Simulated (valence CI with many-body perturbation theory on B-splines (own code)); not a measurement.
# Ac7+: electric-dipole lines

Calculated by relativistic CI+MBPT: four valence electrons over a frozen Dirac-Fock core [Xe] 4f14 5d10, radial functions for each j: 11 s, 11 p, 10 d, 8 f, 5 g, 2 h, with the one-electron correlation potential Σ1 (screened to all orders), the two-electron term Σ2, the three-electron term Σ3, Breit, model QED; selected single and double excitations, second order for the rest, scaled by the run's own slope (own B-spline code, finite nucleus).

No measured levels were compared; by estimate levels hold to about 250 cm⁻¹ or 0.2 % of their energy and the worst to 1 %, as in measured heavy ions of charge 2 to 7; those with d or f electrons hold less well. Among the levels kept, up to 270 cm⁻¹ of a level comes from second order outside the variational space, and about a tenth of that is noise between levels of different J, which matters for small intervals. The list stops below the first excitations out of the core.

Lines 301 to 350 of 538 in falling wavelength, among levels below 51.680 eV, chosen from the strongest by gf and those to the six lowest levels. Wavelengths and rates use the calculated energies, so an error of 500 cm⁻¹ moves a line at 683.7 Å by 0.34 % and its rate by three times that or more. Electric multipoles are in the length gauge, E1 and E2 with the static RPA response of the core. Weak lines are less certain than strong ones. Lines between different terms over intervals too small for the method are left out, as are lines whose strength nearly cancels. Where a level lies close to another of its J and parity, the split of strength between their lines is uncertain. The highest levels of a list are the least certain.

Levels are named by their leading jj configuration (3d3/2^4 stands for four electrons in 3d with j = 3/2), which in mixed levels can hold well under half, so a name can repeat and another be missing. Letters in brackets count levels of one name in rising energy.

```tsv
λ vac (Å)	Upper	Lower	A (s⁻¹)	S (a.u.) with core polarisation	S without
683.7	(6s 6p1/2^2 6d5/2) J=3	(6s 6p1/2 6p3/2^2) J=3	2.21e+08	2.44e-01	3.68e-01
682.8	(5f5/2 5f7/2 6s^2) J=2	(6s^2 6p1/2 6d3/2) J=2	1.53e+07	1.20e-02	7.68e-03
681.3	(6s^2 6p3/2 6d5/2) J=2	(5f5/2 6s^2 6p1/2) J=3	2.15e+05	1.68e-04	1.75e-04
680.6	(5f5/2 6s 6p1/2 6p3/2) J=2 [d]	(5f5/2 6s^2 6p3/2) J=1	1.68e+08	1.30e-01	1.88e-01
680.5	(5f7/2 6s 6p1/2 6p3/2) J=3 [b]	(5f7/2 6s^2 6p3/2) J=3	1.56e+08	1.70e-01	2.50e-01
680.5	(5f7/2 6s 6p1/2 6p3/2) J=4 [b]	(5f7/2 6s^2 6p3/2) J=5	3.44e+08	4.81e-01	7.08e-01
678.2	(5f5/2 6s 6p1/2 6p3/2) J=4 [d]	(5f5/2 6s^2 6p3/2) J=3	5.98e+07	8.29e-02	1.16e-01
677.3	(5f7/2 6s 6p1/2 6p3/2) J=2 [b]	(5f5/2 6s^2 6p3/2) J=3	1.76e+08	1.35e-01	1.87e-01
676.6	(5f5/2 6s 6p1/2 6p3/2) J=3 [d]	(5f7/2 6s^2 6p3/2) J=4	9.04e+06	9.67e-03	1.45e-02
672.6	(5f5/2 6s 6p1/2 6p3/2) J=2 [c]	(5f7/2 6s^2 6p3/2) J=3	1.88e+07	1.41e-02	1.82e-02
670.8	(6s 6p1/2^2 6p3/2) J=1	(6s^2 6p1/2 6p3/2) J=2	1.17e+09	5.24e-01	7.88e-01
670.8	(5f5/2 5f7/2 6s^2) J=2	(6s 6p1/2 6p3/2^2) J=2 [a]	8.80e+06	6.56e-03	7.76e-03
669.6	(5f5/2 6s 6p1/2 6p3/2) J=2 [d]	(5f7/2 6s^2 6p3/2) J=3	1.09e+08	8.07e-02	1.31e-01
668.4	(6s 6p1/2^2 6d5/2) J=2	(6s 6p1/2 6p3/2^2) J=3	2.54e+09	1.87e+00	2.43e+00
667.1	(5f5/2 6s 6p1/2 6p3/2) J=2 [c]	(5f5/2 6s^2 6p3/2) J=2	3.40e+08	2.49e-01	3.69e-01
666.1	(5f7/2 6s 6p1/2 6p3/2) J=4 [b]	(5f7/2 6s^2 6p3/2) J=4	9.51e+06	1.25e-02	1.72e-02
665.3	(5f7/2 6s 6p1/2 6p3/2) J=5 [c]	(5f7/2 6s^2 6p3/2) J=5	7.79e+08	1.25e+00	1.82e+00
664.1	(5f5/2 6s 6p1/2 6p3/2) J=2 [d]	(5f5/2 6s^2 6p3/2) J=2	4.89e+07	3.53e-02	5.47e-02
663.1	(6s^2 6p3/2 6d5/2) J=4	(5f5/2 6s^2 6p1/2) J=3	3.39e+04	4.39e-05	7.06e-05
662.3	(6s^2 6p3/2 6d3/2) J=2	(5f5/2 6s^2 6p1/2) J=3	5.74e+06	4.11e-03	4.18e-03
659.6	(5f7/2 6s 6p1/2 6p3/2) J=3 [b]	(5f7/2 6s^2 6p3/2) J=4	4.92e+08	4.88e-01	7.14e-01
659.1	(5f5/2 6s 6p1/2 6p3/2) J=3 [d]	(5f5/2 6s^2 6p3/2) J=3	3.61e+07	3.57e-02	4.59e-02
657.5	(5f7/2 6s 6p1/2^2) J=3	(5f5/2 6s^2 6p1/2) J=3	9.27e+07	9.10e-02	1.40e-01
657.3	(6s 6p1/2 6p3/2^2) J=1 [a]	(6s^2 6p3/2^2) J=2	4.54e+08	1.91e-01	2.67e-01
656.8	(5f5/2 5f7/2 6s^2) J=1	(6s 6p1/2 6p3/2^2) J=2 [a]	1.74e+08	7.29e-02	6.70e-02
651.6	(5f7/2 6s 6p1/2 6p3/2) J=5 [c]	(5f7/2 6s^2 6p3/2) J=4	1.72e+08	2.59e-01	3.64e-01
651.2	(6s^2 6p3/2 6d3/2) J=3	(5f5/2 6s^2 6p1/2) J=3	9.09e+07	8.67e-02	1.23e-01
646.8	(6s^2 6p1/2 7p3/2) J=1	(6s^2 6p1/2 6d3/2) J=2	2.12e+07	8.48e-03	7.84e-03
644.8	(6s^2 6p1/2 7p3/2) J=2	(6s^2 6p1/2 6d3/2) J=2	7.14e+08	4.73e-01	4.98e-01
644.0	(6s 6p1/2^2 6d5/2) J=3	(6s^2 6p1/2 6d3/2) J=2	1.30e+07	1.20e-02	1.74e-02
643.0	(5f7/2 6s 6p1/2 6p3/2) J=3 [b]	(5f5/2 6s^2 6p3/2) J=3	1.46e+07	1.34e-02	2.04e-02
642.5	(6s 6p1/2^2 6p3/2) J=1	(6s^2 6p1/2 6p3/2) J=1	3.39e+08	1.33e-01	1.89e-01
640.7	(5f5/2 6s 6p1/2 6p3/2) J=3 [e]	(5f7/2 6s^2 6p3/2) J=4	3.67e+08	3.33e-01	4.90e-01
638.3	(6s 6p1/2 6p3/2^2) J=2 [b]	(6s^2 6p3/2^2) J=2	8.58e+08	5.51e-01	8.18e-01
636.0	(6s^2 6p1/2 7p3/2) J=1	(6s 6p1/2 6p3/2^2) J=2 [a]	1.36e+09	5.20e-01	5.10e-01
636.0	(5f5/2 6s 6p1/2 6p3/2) J=2 [c]	(5f5/2 6s^2 6p3/2) J=3	9.13e+07	5.79e-02	8.74e-02
634.1	(6s^2 6p1/2 7p3/2) J=2	(6s 6p1/2 6p3/2^2) J=2 [a]	1.90e+08	1.19e-01	1.55e-01
633.3	(6s 6p1/2^2 6d5/2) J=3	(6s 6p1/2 6p3/2^2) J=2 [a]	1.70e+08	1.49e-01	2.29e-01
633.2	(5f5/2 6s 6p1/2 6p3/2) J=2 [d]	(5f5/2 6s^2 6p3/2) J=3	2.52e+08	1.58e-01	2.16e-01
630.4	(6s 6p1/2^2 6d5/2) J=2	(6s^2 6p1/2 6d3/2) J=2	1.97e+07	1.22e-02	2.42e-03
625.0	(5f5/2 6s 6p1/2 6p3/2) J=3 [e]	(5f5/2 6s^2 6p3/2) J=3	1.55e+08	1.31e-01	2.03e-01
622.8	(6s 6p1/2 6p3/2^2) J=1 [b]	(6s^2 6p3/2^2) J=2	6.12e+08	2.19e-01	3.27e-01
620.1	(6s 6p1/2^2 6d5/2) J=2	(6s 6p1/2 6p3/2^2) J=2 [a]	2.16e+08	1.27e-01	2.14e-01
614.2	(6s^2 6p1/2 7p1/2) J=1	(6s 6p1/2^2 6p3/2) J=1	2.74e+08	9.41e-02	1.00e-01
611.6	(6s^2 6p3/2 6d5/2) J=3	(5f5/2 6s^2 6p1/2) J=2	3.54e+08	2.80e-01	3.82e-01
588.0	(6s^2 6p1/2 7p1/2) J=0	(6s 6p1/2^2 6p3/2) J=1	8.93e+08	8.96e-02	8.87e-02
577.6	(6s^2 6p3/2 6d5/2) J=3	(5f5/2 6s^2 6p1/2) J=3	3.06e+06	2.04e-03	4.05e-03
573.0	(6s^2 6p1/2 7s) J=1	(6s^2 6p3/2^2) J=0	1.41e+08	3.94e-02	5.34e-02
570.9	(5f5/2 6s 6p1/2 6p3/2) J=4 [a]	(5f7/2 6s^2 6p1/2) J=4	6.92e+07	5.72e-02	8.27e-02
568.3	(6s 6p1/2^2 6d3/2) J=1	(6s 6p1/2^2 6p3/2) J=1	9.17e+08	2.49e-01	3.33e-01
```

Cost: the calculation behind this took 5.6 min of wall time on one thread of Intel Xeon at 2.3 GHz. The host was shared, so the time is rough.
